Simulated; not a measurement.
All-electron atom: neutral dubnium in [Rn] 5f14 6d3 7s2. Calculated with a radial shooting solver on a logarithmic mesh with Libxc functionals: scalar-relativistic Kohn-Sham, r2SCAN, spin-unpolarised, spherical densities, finite nucleus; meta-GGA in the generalised Kohn-Sham scheme; Fermi nuclear charge, rms radius 5.96 fm (estimated from 0.836 A^(1/3) + 0.57 fm); hard spherical wall at 8 bohr.

Normalised radial functions P(r) = r R(r), r in bohr:

| r | 5d | 6d | 7d |
|---|---|---|---|
| 0.0007582 | 0.0000 | 0.0000 | 0.0000 |
| 0.001036 | 0.0001 | 0.0000 | 0.0000 |
| 0.001404 | 0.0001 | 0.0000 | 0.0000 |
| 0.001918 | 0.0003 | 0.0001 | 0.0000 |
| 0.002599 | 0.0007 | 0.0002 | 0.0001 |
| 0.003551 | 0.0015 | 0.0004 | 0.0002 |
| 0.004851 | 0.0034 | 0.0008 | 0.0005 |
| 0.006574 | 0.0074 | 0.0018 | 0.0012 |
| 0.008982 | 0.0161 | 0.0039 | 0.0025 |
| 0.01217 | 0.0337 | 0.0082 | 0.0052 |
| 0.01663 | 0.0693 | 0.0169 | 0.0108 |
| 0.02272 | 0.1353 | 0.0330 | 0.0210 |
| 0.03079 | 0.2421 | 0.0589 | 0.0376 |
| 0.04206 | 0.3953 | 0.0961 | 0.0613 |
| 0.05701 | 0.5465 | 0.1325 | 0.0845 |
| 0.07788 | 0.5873 | 0.1414 | 0.0901 |
| 0.1064 | 0.3460 | 0.0808 | 0.0514 |
| 0.1442 | -0.2005 | -0.0533 | -0.0341 |
| 0.197 | -0.7535 | -0.1833 | -0.1169 |
| 0.267 | -0.6959 | -0.1543 | -0.0979 |
| 0.3647 | 0.1848 | 0.0754 | 0.0490 |
| 0.4983 | 1.1885 | 0.2874 | 0.1830 |
| 0.6753 | 1.4055 | 0.2058 | 0.1271 |
| 0.9226 | 0.8905 | -0.1550 | -0.1067 |
| 1.25 | 0.3420 | -0.5111 | -0.3246 |
| 1.708 | 0.0738 | -0.6727 | -0.3804 |
| 2.334 | 0.0081 | -0.6237 | -0.2270 |
| 3.163 | 0.0004 | -0.4676 | 0.0836 |
| 4.321 | 0.0000 | -0.2799 | 0.4395 |
| 5.856 | 0.0000 | -0.1221 | 0.5536 |
| 8 | 0.0000 | 0.0000 | 0.0000 |

5d: eigenvalue -184.47 eV, 2 radial nodes at r = 0.131, 0.346 bohr, <r> = 0.675 bohr, 90 % of the charge inside 0.977 bohr. 6d: eigenvalue -2.605 eV, 3 radial nodes at r = 0.129, 0.335, 0.819 bohr, <r> = 2.49 bohr, 90 % of the charge inside 3.99 bohr. 7d (empty): eigenvalue 6.212 eV, 4 radial nodes at r = 0.129, 0.334, 0.812, 2.94 bohr, <r> = 4.82 bohr, 90 % of the charge inside 6.60 bohr.

Cost: the calculation behind this took 0.23 s of wall time on one thread (processor not recorded).
